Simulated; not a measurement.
Consider the redistribution: `C[O][Mg][S]C` + `C[S][AlH2]` → `C[S][Mg][S]C` + `C[O][AlH2]`.

Program: an electronic-structure code. Geometries: PBE0-D4/def2-TZVP. ΔE: electronic, gas phase. CCSD(T)/CBS is the MP2 limit (def2-TZVPP, def2-QZVPP) plus CCSD(T) − MP2 in def2-TZVPP, frozen cores. DFT in def2-TZVPP. B3LYP here is the variant with VWN-RPA as its local correlation; programs differ in this. For Mg outer-core shells are correlated without core-valence functions, which leaves a few kJ/mol of doubt a bond. One conformer a species, not always the lowest.

Is it downhill or uphill in electronic energy at CCSD(T)/CBS, and by how much? (Estimate.)

The program gave: Downhill: ΔE = -17.7 kJ/mol.

What do these levels give: r2SCAN-D4, B97M-V, B3LYP-D4, CAM-B3LYP-D4, B2PLYP, B3LYP, LC-ωPBE, CCSD(T)/def2-SVP, MP2/def2-TZVPP, CCSD(T)/def2-TZVPP, HF/CBS(def2), MP2/CBS(def2)? (Best estimate.)

The calculation gave: r2SCAN-D4 -19.2, B97M-V -22.9, B3LYP-D4 -22.2, CAM-B3LYP-D4 -22.2, B2PLYP -22.4, B3LYP -22.9, LC-ωPBE -17.8, CCSD(T)/def2-SVP -12.1, MP2/def2-TZVPP -20.7, CCSD(T)/def2-TZVPP -22.0, HF/CBS(def2) -27.3, MP2/CBS(def2) -16.5 kJ/mol.

Largest T1 diagnostic among the species: 0.012.

In def2-TZVPP, CCSD(T) changes the Hartree–Fock value by +6.8 kJ/mol (the triples alone add +0.3 kJ/mol) and MP2 changes it by +8.0 kJ/mol. Leaving LDA and LC-ωPBE aside and taking each functional with its dispersion term where it has one, the values, not all of them listed here, spread over 5.5 kJ/mol, from BHLYP-D4 to revPBE-D4. At CCSD(T), def2-SVP lies +5.6 kJ/mol from the extrapolated value and def2-TZVPP −4.3 kJ/mol.

Wall-clock times of runs on species here (8 to 11 atoms): LC-wPBE/def2-TZVPP single point (2 runs), 0.9 to 1.4 s each on 4 threads; PBE0-D4/def2-TZVPP single point (4 runs), 0.9 to 2.8 s each on 2 to 4 threads; B97M-V/def2-TZVPP single point (4 runs), 3.3 to 5.5 s each on 2 to 4 threads; PBE0-D4/def2-TZVP vibrational analysis (4 runs), 27 to 95 s each on 2 to 4 threads. They ran on various AMD EPYC, Arm Neoverse and Intel Xeon processors. The hosts were shared with other jobs. The program was a development build.
